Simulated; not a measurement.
Results of a calculation; reference values are marked as such.
All-electron atom: Xe II in [Kr] 4d10 5s2 5p5. Code: a radial shooting solver on a logarithmic mesh with Libxc functionals. Model: Dirac Kohn-Sham, PBE, spin-unpolarised, spherical densities, finite nucleus; open shells fill j = l - 1/2 first; Fermi nuclear charge, rms radius 4.7859 fm.

Normalised radial functions P(r) = r R(r) (large component), r in bohr:

r,4p1/2,5p1/2,5d3/2
0.003137,0.0162,0.0055,0.0000
0.004251,0.0250,0.0085,0.0000
0.005808,0.0396,0.0134,0.0001
0.007871,0.0622,0.0210,0.0002
0.01067,0.0972,0.0328,0.0005
0.01446,0.1495,0.0505,0.0012
0.01959,0.2233,0.0754,0.0027
0.02655,0.3181,0.1073,0.0057
0.03599,0.4209,0.1419,0.0117
0.04877,0.4957,0.1667,0.0229
0.0661,0.4772,0.1596,0.0420
0.08958,0.2880,0.0944,0.0699
0.1224,-0.1085,-0.0407,0.1029
0.1659,-0.5583,-0.1908,0.1236
0.2248,-0.7534,-0.2470,0.1067
0.3047,-0.3910,-0.1056,0.0314
0.4129,0.4470,0.1864,-0.0880
0.5596,1.1917,0.3819,-0.1869
0.7584,1.2929,0.2325,-0.1823
1.028,0.8309,-0.2165,-0.0452
1.393,0.3277,-0.6452,0.1723
1.888,0.0756,-0.7821,0.3835
2.559,0.0090,-0.6059,0.5098
3.495,0.0004,-0.3082,0.5140
4.737,0.0000,-0.1036,0.4127
6.42,0.0000,-0.0201,0.2473
8.701,0.0000,-0.0019,0.1035
11.79,0.0000,-0.0001,0.0280

4p1/2: eigenvalue -159.63 eV, 2 radial nodes at r = 0.114, 0.355 bohr, <r> = 0.746 bohr, 90 % of the charge inside 1.09 bohr. 5p1/2: eigenvalue -17.904 eV, 3 radial nodes at r = 0.113, 0.343, 0.899 bohr, <r> = 2.13 bohr, 90 % of the charge inside 3.14 bohr. 5d3/2 (empty): eigenvalue -4.232 eV, 2 radial nodes at r = 0.332, 1.10 bohr, <r> = 3.92 bohr, 90 % of the charge inside 6.13 bohr.

Cost: the calculation behind this took 0.18 s on one thread (processor not recorded).
